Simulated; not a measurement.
A set of 12 reactions (ligand exchange), with CCSD(T)/CBS values in kJ/mol:

| reaction | ΔE |
| --- | --- |
| `BC[SiH2]Cl` + `C=CCN` → `C=CCN[SiH2]Cl` + `BC` | -55.9 |
| `C[SiH](F)F` + `S[SiH2]Cl` → `F[SiH](F)S[SiH2]Cl` + CH₄ | -58.8 |
| `CC(=O)[O][GeH3]` + `CNC` → `C[N](C)[GeH3]` + `CC(=O)O` | 33.1 |
| `C[CH2][Mg][F]` + HBr → `[F][Mg][Br]` + `CC` | -234.3 |
| `[AlH2][O]CS[SiH3]` + `O[Si](Cl)(Cl)Cl` → `[SiH3]O[Si](Cl)(Cl)Cl` + `[AlH2][O]CS` | -48.6 |
| `N#C[SiH2][GaH2]` + `[OH][AlH2]` → `[AlH2][O][GaH2]` + `N#C[SiH3]` | -64.5 |
| `C=C[SiH](O)O` + `[NH2][GeH3]` → `O[SiH](O)[NH][GeH3]` + `C=C` | -77.4 |
| `CC([SiH3])[SiH2]F` + `OC(O)=S` → `OC(=S)O[SiH3]` + `CC[SiH2]F` | -95.7 |
| `[OH][GeH2][NH][SiH](O)O` + `NCF` → `[OH][GeH2][NH]CF` + `N[SiH](O)O` | 18.9 |
| `C[CH](C)[GeH]` + H₂S → `[SH][GeH]` + `CCC` | -128.7 |
| `O[SiH](O)O[SiH](F)F` + `CC(=O)O` → `CC(=O)O[SiH](F)F` + `O[SiH](O)O` | 39.0 |
| `[BH2][AlH2]` + `CC(O)O` → `CC(O)[O][AlH2]` + BH₃ | -162.1 |

Gas-phase electronic energies from the program, PBE0-D4/def2-TZVP geometries. CCSD(T)/CBS adds triple-zeta CCSD(T) − MP2 to the extrapolated MP2 energy (def2 sets, frozen cores). This one scheme is used for every species. Functionals use def2-TZVPP. B3LYP here is the variant with VWN-RPA as its local correlation; programs differ in this. For Br, Ga, Ge, Mg outer-core shells are correlated without core-valence functions, which leaves a few kJ/mol of doubt a bond. Scalar relativity is left out up to krypton. Each species was taken in one conformer, which may not be the lowest. Close contacts that the SMILES don't draw, and that count in the energies: S···Al 2.50 Å in `[AlH2][O]CS[SiH3]`; S···Al 2.54 Å in `[AlH2][O]CS`.

Give the mean, mean absolute and largest difference (level minus CCSD(T)/CBS, kJ/mol) for: PBE0-D4, B3LYP-D4, ωB97X-V, B2PLYP, PBE, PBE0, HF/def2-TZVPP, MP2/def2-TZVPP, CCSD/def2-TZVPP, CCSD(T)/def2-TZVPP, HF/def2-QZVPP, HF/CBS(def2), MP2/CBS(def2), CCSD/CBS(def2). (An estimate is asked.)

Computed: 
| level | mean | mean absolute | largest |
| --- | --- | --- | --- |
| PBE0-D4 | 3.7 | 6.2 | 15.0 |
| B3LYP-D4 | -1.4 | 3.4 | -11.9 |
| ωB97X-V | -0.1 | 2.2 | -5.1 |
| B2PLYP | -2.6 | 4.8 | -13.0 |
| PBE | 6.2 | 9.7 | 21.6 |
| PBE0 | 3.8 | 6.9 | 17.4 |
| HF/def2-TZVPP | -9.5 | 14.4 | -38.1 |
| MP2/def2-TZVPP | -2.5 | 2.8 | -12.5 |
| CCSD/def2-TZVPP | -0.6 | 2.4 | -8.5 |
| CCSD(T)/def2-TZVPP | 0.2 | 1.7 | -4.7 |
| HF/def2-QZVPP | -10.1 | 15.3 | -39.4 |
| HF/CBS(def2) | -10.2 | 15.4 | -39.6 |
| MP2/CBS(def2) | -2.7 | 3.2 | -12.2 |
| CCSD/CBS(def2) | -0.9 | 1.8 | -5.0 |

The largest T1 diagnostic in the set is 0.016, for `OC(O)=S` (customary mark 0.02).

CCSD(T)/CBS is a level of theory with its own doubt, and the functionals carry their triple-zeta basis error, so these figures describe this set and don't rank the functionals.

Wall-clock times of runs on species here (2 to 14 atoms): PBE0-D4/def2-TZVPP single point (47 runs), 0.25 to 17 s each on 2 to 4 threads, plus one NVIDIA H100 GPU for 6 of the runs; wB97X-V/def2-TZVPP single point (47 runs), 0.45 to 18 s each on 2 to 4 threads, plus one NVIDIA H100 GPU for 6 of the runs; PBE0-D4/def2-TZVP relaxation (47 runs), 0.6 s to 2.6 min each on 2 to 4 threads, plus one NVIDIA H100 GPU for 7 of the runs; PBE0-D4/def2-TZVP vibrational analysis (40 runs), 1.7 s to 3.9 min each on 2 to 4 threads, plus one NVIDIA H100 GPU for 3 of the runs. They ran on various AMD EPYC, Arm Neoverse and Intel Xeon processors (where recorded). Some hosts and some GPUs were shared, and the program was a development build.
